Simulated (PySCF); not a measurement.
The aim was a calculation of Li, charge -1, singlet (in this run its highest filled SCF level lies above zero, so its values depend strongly on the basis, on diffuse functions most of all) with PBE/cc-pVTZ in PySCF.

Here is a job for PySCF.
```python
from pyscf import gto, scf, dft

mol = gto.M(
    atom='''
Li    0.00000000    0.00000000    0.00000000
Li    0.00000000    0.00000000    0.00000000
''',
    basis='cc-pvtz',
    charge=-1,
    verbose=3,
)

mf = dft.RKS(mol)
mf.xc = 'pbe'
mf.kernel()
```

It wrote (shortened):

```
Traceback (most recent call last):
  File "input.py", line 3, in <module>
  File "site-packages/pyscf/gto/mole.py", line 119, in M
  File "site-packages/pyscf/gto/mole.py", line 2604, in build
  File "site-packages/pyscf/gto/mole.py", line 2392, in nelec
RuntimeError: Electron number 7 and spin 0 are not consistent
Note mol.spin = 2S = Nalpha - Nbeta, not 2S+1
```

Problem. Diagnose this run.

Solution. The line of atom 1 was pasted twice. The run stops with an error: `RuntimeError: Electron number 7 and spin 0 are not consistent`. Mend: delete the second copy.
```diff
     atom='''
-Li    0.00000000    0.00000000    0.00000000
```
The mended run converges to -7.47351 Eh.
